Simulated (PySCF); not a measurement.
Correlation energy of Pu⁷⁶⁺ (plutonium, charge +76)

[Ar], closed-shell 1S. Computed with PySCF 2.14 in an even-tempered Gaussian basis (16 s from 27 bohr⁻², ratio 2.5; 10 p from 35 bohr⁻², ratio 2.5; 4 d from 140 bohr⁻², ratio 2.7; 4 f from 210 bohr⁻², ratio 2.7), with no relativity, point nucleus. Frozen: 1s2; 16 electrons correlated; the 17 highest virtual orbitals of each spin left out.

```tsv
level	correlation energy (mhartree)
CCSD	-630.08
(T)	-0.47
CCSD(T)	-630.55
```

Diagnostics: T1 = 0.00010, D1 = 0.0002, largest double amplitude 0.010.

A non-relativistic calculation at this Z misses sizeable relativistic shifts.

Cost of the coupled-cluster step: of the order of 12 core-seconds, for 16 correlated electrons.

At this charge a non-relativistic calculation is a model, useful for the Z dependence of the correlation energy.
